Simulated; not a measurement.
This geometry of C2H3FSi (7 atoms, charge 0, multiplicity 1) is a first-order saddle point.

Theory: RKS CAM-B3LYP-D4/def2-SVP.

```xyz
7
Properties=species:S:1:pos:R:3
F -1.759 -1.290 0.119
Si -0.694 -0.568 -0.900
C 0.434 0.721 0.442
C 0.978 -0.354 0.076
H -1.072 0.893 -0.917
H 0.298 1.637 1.001
H 1.815 -1.039 0.179
```

(1) Which two structures does it join? (They come from a converged band through this point; their orientation in space is the band's.)

(2) How far does it lie above each of them?

Results:

(1) Bonds broken: Si2–C3, Si2–H5. Bonds formed: C3–H5.

Initial state:

```xyz
7
Properties=species:S:1:pos:R:3
F -1.893 -1.201 0.042
Si -0.750 -0.175 -0.474
C 0.326 0.692 0.661
C 0.957 -0.324 0.036
H -1.235 0.322 -1.772
H 0.627 1.421 1.417
H 1.967 -0.736 0.090
```

Final state:

```xyz
7
Properties=species:S:1:pos:R:3
F -1.167 -2.500 -0.190
Si -1.348 -0.929 -0.617
C 0.405 1.102 0.022
C 0.206 -0.216 0.161
H -0.313 1.729 -0.524
H 1.274 1.627 0.435
H 0.943 -0.813 0.714
```

(2) 1.61 eV above the first and 1.73 eV above the second. This is the barrier of this one path; another mechanism may lie lower. The orbitals stay closed-shell, which can raise the energy where a bond breaks towards radicals; this wasn't checked here.

The run took 67 s on 2 threads of AMD EPYC 7B13 (Zen 3) (shared host), peak memory 0.22 GiB.
